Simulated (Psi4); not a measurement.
Psi4 was given this input:
```
memory 2 GB

molecule mol {
0 2
  O    -0.262395    1.207920   -0.014006
  C    -0.414676    0.016799    0.000615
  N     0.434856   -0.993775    0.011091
  H     0.095012   -1.939934    0.023137
  H     1.448207   -0.867797    0.007580
}

set basis aug-cc-pvdz
set reference uhf
set freeze_core true

energy('ccsd')
print_variables()
```

What does this run give for the SCF-reference <S^2>, nuclear repulsion energy, total energy, number of basis functions, coupled-cluster correlation energy (without the perturbative part), MP2 correlation energy?


```
Quantity                                                                   Value
------------------------------------------------------------------  ------------
SCF-reference <S^2>                                                        0.762
nuclear repulsion energy                                              64.4542 Eh
total energy                                                        -168.8354 Eh
number of basis functions                                                     87
coupled-cluster correlation energy (without the perturbative part)    -0.4983 Eh
MP2 correlation energy                                                -0.4839 Eh
```

These values belong to the state on which the SCF converged, which isn't shown to be the lowest.

Roughly what does it cost on one core?

very roughly a minute and a half.
